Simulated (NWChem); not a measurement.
```json
[
 {"": "A", "SMILES": "[OH][Sb]([Cl])[Cl]", "formula": "SbHOCl2", "geometry optimised at": "PBE-D3(BJ)/def2-SVP"},
 {"": "B", "SMILES": "Br[Te]S", "formula": "HTeSBr", "geometry optimised at": "PBE0/def2-SVP"},
 {"": "C", "SMILES": "[CH3][BiH][CH3]", "formula": "C2H7Bi", "geometry optimised at": "PBE0/def2-SVP"},
 {"": "D", "SMILES": "[AuH]<-[NH3]", "formula": "AuNH4", "geometry optimised at": "PBE0/def2-SVP"}
]
```

Q: Rank by static isotropic polarisability, lowest first, as NWChem gives it at B3LYP/def2-SVPD; def2 core potentials past Kr. Flexible species stand in one conformer each, which need not be the lowest.

A: D (49.9 bohr³), A (76.0 bohr³), C (79.0 bohr³), B (89.1 bohr³)
